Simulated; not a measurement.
Reactions of Cl₂H₄OSi₂, SMILES `O[SiH2][SiH](Cl)Cl`.

Gas-phase electronic energies from the program, PBE0-D4/def2-TZVP geometries. CCSD(T)/CBS adds triple-zeta CCSD(T) − MP2 to the extrapolated MP2 energy (def2 sets, frozen cores). This one scheme is used for every species, atoms too. Functionals use def2-TZVPP. Open shells (•) are unrestricted, without spin–orbit coupling. Spin–orbit coupling would lower the free atoms: a little for Cl, O, Si. One conformer a species, not always the lowest.

```csv
reaction,CCSD(T)/CBS(def2) (eV)
`O[SiH2][SiH](Cl)Cl` → `O[SiH]` + dichlorosilane,?
`O[SiH2][SiH](Cl)Cl` + `N[SiH](O)O` → `O[SiH](O)N[SiH](Cl)Cl` + silanol,-0.86
`O[SiH2][SiH](Cl)Cl` + H₂S → `O[SiH2][SiH](S)Cl` + HCl,0.34
`O[SiH2][SiH](Cl)Cl` + `CO[SiH2]N` → `CO[SiH2]N[SiH2]O` + dichlorosilane,?
`O[SiH2][SiH](Cl)Cl` + `BN` → `BN[SiH2]O` + dichlorosilane,-0.68
`O[SiH2][SiH](Cl)Cl` → 2 Cl• + 4 H• + O• + 2 Si•,30.60
`O[SiH2][SiH](Cl)Cl` → `Cl[SiH]Cl`• + `O[SiH2]`•,?
`O[SiH2][SiH](Cl)Cl` + H–F → `O[SiH2][SiH](F)Cl` + HCl,-0.34
`O[SiH2][SiH](Cl)Cl` + `N[SiH](F)F` → `F[SiH](F)N[SiH](Cl)Cl` + silanol,-0.79
`O[SiH2][SiH](Cl)Cl` → `Cl[Si]Cl` + silanol,1.46
```

**Question.** Fill in the missing values. (Estimate.)

**Answer.** Computed: `O[SiH2][SiH](Cl)Cl` → `O[SiH]` + dichlorosilane: +1.84 eV; `O[SiH2][SiH](Cl)Cl` + `CO[SiH2]N` → `CO[SiH2]N[SiH2]O` + dichlorosilane: -0.84 eV; `O[SiH2][SiH](Cl)Cl` → `Cl[SiH]Cl`• + `O[SiH2]`•: +3.48 eV.

Largest T1 diagnostic: 0.016, for `O[SiH]`.

Wall times of runs on species here (2 to 15 atoms): PBE0-D4/def2-TZVPP single point (20 runs), 0.15 to 4.7 s each on 2 to 4 threads, plus one NVIDIA H100 GPU for 3 of the runs; PBE0-D4/def2-TZVP vibrational analysis (14 runs), 1.2 s to 2.4 min each on 2 to 4 threads. They ran on various AMD EPYC, Arm Neoverse and Intel Xeon processors (where recorded). Some hosts and some GPUs were shared, so the times are rough. The program was a development build.
